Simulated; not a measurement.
Results at the PBE0-D4/def2-TZVP geometry: HOMO energy (PBE/def2-TZVPP) -6.61 eV; HOMO–LUMO gap (B3LYP/def2-TZVPP) 5.61 eV; size of the dipole moment (PBE/def2-TZVPP) 1.43 D.

Each molecule was computed in one conformer, which needn't be the lowest.

(1) Which molecule gave them?
A. `C=C[O][AlH][SnH3]`
B. `CC[BH][GeH3]`
C. `FC(F)(F)CBr`
D. `C[C@H]1N[Si@H]1C`

Answers

(1) B. The others give `C=C[O][AlH][SnH3]`: -5.80, 4.77, 0.63; `FC(F)(F)CBr`: -7.17, 7.46, 1.72; `C[C@H]1N[Si@H]1C`: -5.26, 6.53, 0.82.

B3LYP here is the variant with VWN-RPA as its local correlation; programs differ in this.

Wall-clock time of a run on species here: PBE0-D4/def2-TZVP vibrational analysis, 3 min. It ran on 4 threads of Intel Xeon at 2.7 GHz. Shared host; development build.
